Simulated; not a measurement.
Reactions of `C[Si](F)(Cl)I`.

Computed with an electronic-structure code on PBE0-D4/def2-TZVP structures; ΔE is electronic, products minus reactants. CCSD(T)/CBS is the MP2 limit (def2-TZVPP, def2-QZVPP) plus CCSD(T) − MP2 in def2-TZVPP, frozen cores. This one scheme is used for every species. Functionals use def2-TZVPP. Triplets are unrestricted, without spin–orbit coupling. def2 core potentials past Kr. For I outer-core shells are correlated without core-valence functions, which leaves a few kJ/mol of doubt a bond. Each species was taken in one conformer, which may not be the lowest.

```
                                            reaction  ωB97M-V (kJ/mol)  PBE-D4 (kJ/mol)  CCSD(T)/CBS(def2) (kJ/mol)
 `C[Si](F)(Cl)I` → `[CH2]` (triplet) + `F[SiH](Cl)I`               501              502                         496
           `C[Si](F)(Cl)I` + H₂ → `C[SiH](F)Cl` + HI                64               71                          68
        `C[Si](F)(Cl)I` + CH₄ → `C[Si](C)(F)I` + HCl                97               96                          96
        `C[Si](F)(Cl)I` + H–F → `C[Si](F)(F)I` + HCl               -49              -40                         -46
        `C[Si](F)(Cl)I` + H₂S → `C[Si](F)(S)Cl` + HI                20               20                          24
  `C[Si](F)(Cl)I` + ethanol → `CCO[Si](C)(F)Cl` + HI               -42              -27                         -37
                  `C[Si](F)(Cl)I` → `F[Si]Cl` + `CI`               282              280                         291
          `C[Si](F)(Cl)I` + H₂ → `C[SiH](Cl)I` + H–F               126              119                         120
          `C[Si](F)(Cl)I` + H₂ → `F[SiH](Cl)I` + CH₄                -6               -5                          -7
`C[Si](F)(Cl)I` + `N=C=O` → `C[Si](F)(Cl)N=C=O` + HI               -22               -9                         -19
```

Largest T1 diagnostic: 0.018, for `N=C=O`.

Wall-clock times of runs on species here (2 to 15 atoms): PBE-D4/def2-TZVPP single point (20 runs), 0.1 to 6.5 s each on 2 to 4 threads, plus one NVIDIA H100 GPU for 2 of the runs; PBE0-D4/def2-TZVP vibrational analysis (18 runs), 0.15 s to 3.5 min each on 2 to 4 threads, plus one NVIDIA H100 GPU for one of the runs. They ran on various AMD EPYC, Arm Neoverse and Intel Xeon processors (where recorded). Some hosts and some GPUs were shared, so the times are rough. The program was a development build.
